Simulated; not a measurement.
The numbers below are computed, except where a source is named.
Kr3+, configuration [Ar] 3d9.75 4s2 4p3 5s0.25 (fractional occupations, a model configuration).

Level of theory: scalar-relativistic Kohn-Sham, r2SCAN, spin-polarised, spherical densities, finite nucleus; open shells are filled with parallel spins first; meta-GGA in the generalised Kohn-Sham scheme; Fermi nuclear charge, rms radius 4.1884 fm (a radial shooting solver on a logarithmic mesh with Libxc functionals).

Energy parts (eV):
| part | energy |
|---|---|
| total | -75839.118 |
| kinetic | 77581.428 |
| electron-nucleus | -181459.232 |
| Hartree | 30636.383 |
| exchange-correlation | -2597.697 |

Orbitals (lengths in bohr, moments of r in powers of bohr; r(max) is where P^2 peaks; r(90%) holds 90 % of the orbital's charge):
orbital  occ.  eigenvalue (eV)  r(90%)   r(max)      <r>
1s up       1        -14242.21  0.0742  0.02708  0.04149
1s down     1        -14241.74  0.0742  0.02708  0.04149
2s up       1        -1926.644   0.283   0.1541   0.1833
2s down     1        -1926.168   0.283   0.1541   0.1833
2p up       3        -1706.881   0.261   0.1234   0.1601
2p down     3        -1706.250   0.261   0.1235   0.1601
3s up       1        -316.6346   0.783   0.4655   0.5276
3s down     1        -315.7175   0.784   0.4659   0.5279
3p up       3        -245.7509   0.818   0.4620   0.5377
3p down     3        -244.7367   0.818   0.4624   0.5377
3d up       5        -128.9747   0.898   0.4110   0.5502
3d down  4.75        -127.7716   0.892   0.4113   0.5480
4s up       1         -64.1512    2.11    1.292    1.450
4s down     1         -59.0228    2.12    1.286    1.450
4p up       3         -47.3850    2.39    1.431    1.626
4p down     0         -42.2265    2.39    1.422    1.623
5s up    0.25         -20.8154    4.80    3.186    3.380

The highest occupied level is 5s up at -20.815 eV. The configuration is held as typed, so some empty levels lie below it. The spin density at the nucleus is 2.072 e/bohr^3 (1s -0.898, 2s -0.122, 3s 1.427, 4s -1.108, 5s 2.773). The density falls to 0.001 e/bohr^3 at r = 3.50 bohr. Summed over all electrons, <r^2> = 23.49 bohr^2, which gives a Langevin (diamagnetic) susceptibility term of -18.6 x 10^-6 cm^3/mol.

Cost: the calculation behind this needed 0.14 s of wall time on one thread (processor not recorded).
